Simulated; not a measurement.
`CNB[SiH3]` → `BNC` + `[SiH2]`  (silylene loss)

Computed with an electronic-structure code on PBE0-D4/def2-TZVP structures; ΔE is electronic, products minus reactants. CBS: MP2 limit from def2 TZ/QZ plus the TZ coupled-cluster correction, frozen cores. This one scheme is used for every species. Functionals use def2-TZVPP. Each species was taken in one conformer, which may not be the lowest.

`CNB[SiH3]`:

Cartesian coordinates in Å:
```
C 0.991 1.367 -1.304
N 0.197 0.710 -0.288
B 0.089 -0.651 -0.067
Si -1.081 -1.354 1.414
H 0.365 1.962 -1.975
H 1.508 0.611 -1.893
H 1.738 2.030 -0.858
H -0.316 1.352 0.299
H 0.715 -1.380 -0.788
H -2.153 -2.251 0.892
H -0.299 -2.147 2.406
H -1.754 -0.248 2.162
```

`BNC`:

```xyz
9

B     0.801   -0.215   -1.138
N     0.302   -0.407    0.138
C    -0.741    0.354    0.785
H     0.346    0.665   -1.812
H     1.673   -0.936   -1.531
H     0.683   -1.146    0.708
H    -1.093    1.125    0.101
H    -1.592   -0.280    1.055
H    -0.378    0.840    1.695
```

`[SiH2]`:

Z-matrix (Å, degrees):
```
Si
H 1 1.525
H 1 1.525 2 91.2
```

```csv
species,B2PLYP energy (Eh)
`CNB[SiH3]`,-411.85042
`BNC`,-121.27650
`[SiH2]`,-290.49172
```

(1) Work out ΔE.

Largest T1 diagnostic among the species: 0.014.

Answers

(1) ΔE = (-121.27650) + (-290.49172) − (-411.85042) = 0.08220 Eh = +2.24 eV. CCSD(T)/CBS gives +2.30 eV.

At CCSD(T), def2-SVP lies −0.12 eV from the extrapolated value and def2-TZVPP −0.06 eV. Leaving LDA and LC-ωPBE aside and taking each functional with its dispersion term where it has one, the values, not all of them listed here, spread over 0.36 eV, from BLYP-D4 to r2SCAN-D4. LDA lies +0.35 eV from PBE without D4.

Wall times of runs on species here (3 to 12 atoms): CCSD(T)/def2-SVP single point (3 runs), 0.15 to 5.5 s each; PBE0-D4/def2-TZVPP single point (3 runs), 0.25 to 4.3 s each; PBE0-D4/def2-TZVP relaxation (3 runs), 1.3 to 38 s each; PBE0-D4/def2-TZVP vibrational analysis (3 runs), 0.9 s to 3.5 min each. They ran on 2 to 4 threads of Arm Neoverse V1 or Arm Neoverse V2 (where recorded). Some hosts were shared, and the program was a development build.
